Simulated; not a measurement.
Task: Successive ionisation energies (eV) of one element, from differences of total energies of ions in their ground configurations, starting at charge 68: 5156.7, 5269.9, 5353.4, 5434.9, 6134.7, 6234.1, 9818.9, 10010.1, 10201.5, 10392.8, 10583.8, 10848.5, 11048.0, 11247.6, 11447.1, 11646.1, 12867.6, 13043.7, 13214.7, 13460.6, 13639.7, 13813.7. Calculated with a radial shooting solver on a logarithmic mesh with Libxc functionals: scalar-relativistic Kohn-Sham, SCAN, spin-polarised, spherical densities, finite nucleus; open shells are filled with parallel spins first (spin-orbit coupling, left out, can overturn this in heavy ions); meta-GGA in the generalised Kohn-Sham scheme; Fermi nuclear charge, rms radius 5.9 fm (estimated from 0.836 A^(1/3) + 0.57 fm). Which element is it?

Result: Nobelium (Z = 102). The first species listed is No68+ in [Ar] 3d10 4s2 4p4, the last No89+ in [Ne] 3s2 3p1.

Time and hardware: 23 timed runs behind this needed 0.12 to 0.59 s of wall time each (median 0.15 s), on one thread (processor not recorded).
